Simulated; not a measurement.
`O[Si@@H]1[SiH2][Si@H]1[SiH3]` + `C[SiH](O)S` → `C[SiH](S)O[SiH3]` + `O[SiH]1[SiH2][SiH2]1`  (cleavage of the Si–Si bond)

Gas-phase electronic energies from the program, PBE0-D4/def2-TZVP geometries. CBS: MP2 limit from def2 TZ/QZ plus the TZ coupled-cluster correction, frozen cores. DFT in def2-TZVPP. B3LYP here is the variant with VWN-RPA as its local correlation; programs differ in this. One conformer a species, not always the lowest.

**Question.** Is it downhill or uphill in electronic energy at CCSD(T)/CBS, and by how much? (An estimate is asked.)

**Answer.** Computed: Downhill: ΔE = -79.7 kJ/mol.

**Question.** What do these levels give: PBE-D4, r2SCAN-D4, PBE0-D4, B3LYP-D4, ωB97X-V, PBE, PBE0, HF/def2-TZVPP, MP2/def2-TZVPP, SCS-MP2/def2-TZVPP, SCS-MP2/def2-QZVPP, MP2/CBS(def2)? (Best estimate.)

**Answer.** Computed: PBE-D4 -54.1, r2SCAN-D4 -71.9, PBE0-D4 -63.0, B3LYP-D4 -82.9, ωB97X-V -81.0, PBE -53.4, PBE0 -62.5, HF/def2-TZVPP -110.6, MP2/def2-TZVPP -83.4, SCS-MP2/def2-TZVPP -90.4, SCS-MP2/def2-QZVPP -90.8, MP2/CBS(def2) -83.1 kJ/mol.

Largest T1 diagnostic among the species: 0.015.

From PBE to PBE0 (25 % exact exchange), in def2-TZVPP and without D4, ΔE moves by −9.1 kJ/mol. In def2-TZVPP, CCSD(T) changes the Hartree–Fock value by +30.6 kJ/mol (the triples alone add +5.3 kJ/mol) and MP2 changes it by +27.2 kJ/mol.

Wall times of runs on species here (10 to 13 atoms): PBE-D4/def2-TZVPP single point (4 runs), 3.2 to 4.3 s each; B3LYP-D4/def2-TZVPP single point (4 runs), 6 to 10 s each; MP2/def2-QZVPP single point (4 runs), 24 to 42 s each; CCSD(T)/def2-TZVPP single point (4 runs), 1.9 to 18 min each. They ran on 2 to 4 threads of Arm Neoverse V1 or Arm Neoverse V2. The hosts were shared, and the program was a development build.
